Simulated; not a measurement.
The numbers below are computed, except where a source is named.
All-electron atom: Ds62+ in [Kr] 4d10 4f2 (not the ground configuration).

Level of theory: scalar-relativistic Kohn-Sham, PBE, spin-polarised, spherical densities, point nucleus; open shells are filled with parallel spins first (spin-orbit coupling, left out, can overturn this in heavy ions) (a radial shooting solver on a logarithmic mesh with Libxc functionals).

Energy parts (eV):
| part | energy |
|---|---|
| total | -1138109.10 |
| kinetic | 1532303.78 |
| electron-nucleus | -2874854.78 |
| Hartree | 218458.48 |
| exchange-correlation | -14016.58 |

Orbitals (lengths in bohr, moments of r in powers of bohr; <r^-3> diverges for s and p1/2; r(90%) holds 90 % of the orbital's charge):
[
 {"orbital": "1s down", "occ.": "1", "eigenvalue (eV)": "-187654.2", "<r^-3>": "-", "<r^4>": "6.829e-08", "<1/r>": "182.8", "r(90%)": "0.0192"},
 {"orbital": "1s up", "occ.": "1", "eigenvalue (eV)": "-187654.2", "<r^-3>": "-", "<r^4>": "6.829e-08", "<1/r>": "182.8", "r(90%)": "0.0192"},
 {"orbital": "2s up", "occ.": "1", "eigenvalue (eV)": "-40585.71", "<r^-3>": "-", "<r^4>": "8.422e-06", "<1/r>": "42.99", "r(90%)": "0.0670"},
 {"orbital": "2s down", "occ.": "1", "eigenvalue (eV)": "-40585.56", "<r^-3>": "-", "<r^4>": "8.421e-06", "<1/r>": "42.99", "r(90%)": "0.0670"},
 {"orbital": "2p up", "occ.": "3", "eigenvalue (eV)": "-31490.79", "<r^-3>": "106800", "<r^4>": "0.00001008", "<1/r>": "30.61", "r(90%)": "0.0700"},
 {"orbital": "2p down", "occ.": "3", "eigenvalue (eV)": "-31490.60", "<r^-3>": "106800", "<r^4>": "0.00001008", "<1/r>": "30.61", "r(90%)": "0.0700"},
 {"orbital": "3s up", "occ.": "1", "eigenvalue (eV)": "-13256.16", "<r^-3>": "-", "<r^4>": "0.0002924", "<1/r>": "15.40", "r(90%)": "0.162"},
 {"orbital": "3s down", "occ.": "1", "eigenvalue (eV)": "-13251.75", "<r^-3>": "-", "<r^4>": "0.0002920", "<1/r>": "15.41", "r(90%)": "0.162"},
 {"orbital": "3p up", "occ.": "3", "eigenvalue (eV)": "-10810.89", "<r^-3>": "28410", "<r^4>": "0.0004220", "<1/r>": "12.08", "r(90%)": "0.178"},
 {"orbital": "3p down", "occ.": "3", "eigenvalue (eV)": "-10805.61", "<r^-3>": "28440", "<r^4>": "0.0004215", "<1/r>": "12.08", "r(90%)": "0.178"},
 {"orbital": "3d up", "occ.": "5", "eigenvalue (eV)": "-9336.773", "<r^-3>": "2554", "<r^4>": "0.0003328", "<1/r>": "10.89", "r(90%)": "0.169"},
 {"orbital": "3d down", "occ.": "5", "eigenvalue (eV)": "-9332.608", "<r^-3>": "2556", "<r^4>": "0.0003322", "<1/r>": "10.90", "r(90%)": "0.169"},
 {"orbital": "4s up", "occ.": "1", "eigenvalue (eV)": "-5856.689", "<r^-3>": "-", "<r^4>": "0.004615", "<1/r>": "7.087", "r(90%)": "0.321"},
 {"orbital": "4s down", "occ.": "1", "eigenvalue (eV)": "-5849.968", "<r^-3>": "-", "<r^4>": "0.004622", "<1/r>": "7.082", "r(90%)": "0.321"},
 {"orbital": "4p up", "occ.": "3", "eigenvalue (eV)": "-5001.537", "<r^-3>": "9468", "<r^4>": "0.006816", "<1/r>": "5.871", "r(90%)": "0.354"},
 {"orbital": "4p down", "occ.": "3", "eigenvalue (eV)": "-4995.782", "<r^-3>": "9449", "<r^4>": "0.006829", "<1/r>": "5.866", "r(90%)": "0.354"},
 {"orbital": "4d up", "occ.": "5", "eigenvalue (eV)": "-4421.782", "<r^-3>": "841.2", "<r^4>": "0.007338", "<1/r>": "5.354", "r(90%)": "0.362"},
 {"orbital": "4d down", "occ.": "5", "eigenvalue (eV)": "-4416.005", "<r^-3>": "839.2", "<r^4>": "0.007356", "<1/r>": "5.349", "r(90%)": "0.363"},
 {"orbital": "4f up", "occ.": "2", "eigenvalue (eV)": "-3949.634", "<r^-3>": "209.7", "<r^4>": "0.005338", "<1/r>": "5.037", "r(90%)": "0.337"},
 {"orbital": "4f down", "occ.": "0", "eigenvalue (eV)": "-3942.266", "<r^-3>": "209.5", "<r^4>": "0.005360", "<1/r>": "5.034", "r(90%)": "0.338"},
 {"orbital": "5s up", "occ.": "0", "eigenvalue (eV)": "-3250.710", "<r^-3>": "-", "<r^4>": "0.04122", "<1/r>": "3.901", "r(90%)": "0.550"},
 {"orbital": "5s down", "occ.": "0", "eigenvalue (eV)": "-3247.737", "<r^-3>": "-", "<r^4>": "0.04132", "<1/r>": "3.898", "r(90%)": "0.550"},
 {"orbital": "5p up", "occ.": "0", "eigenvalue (eV)": "-2880.781", "<r^-3>": "4032", "<r^4>": "0.05851", "<1/r>": "3.373", "r(90%)": "0.601"},
 {"orbital": "5p down", "occ.": "0", "eigenvalue (eV)": "-2878.291", "<r^-3>": "4024", "<r^4>": "0.05865", "<1/r>": "3.370", "r(90%)": "0.601"}
]

The highest occupied level is 4f up at -3949.6 eV. Spin moment in Bohr magnetons: 2.

Run on one thread of a shared host, so times are rough (Intel(R) Xeon(R) Platinum 8259CL CPU @ 2.50GHz): 0.38 s of CPU time, 0.38 s wall, 15 iterations on 2476 mesh points.
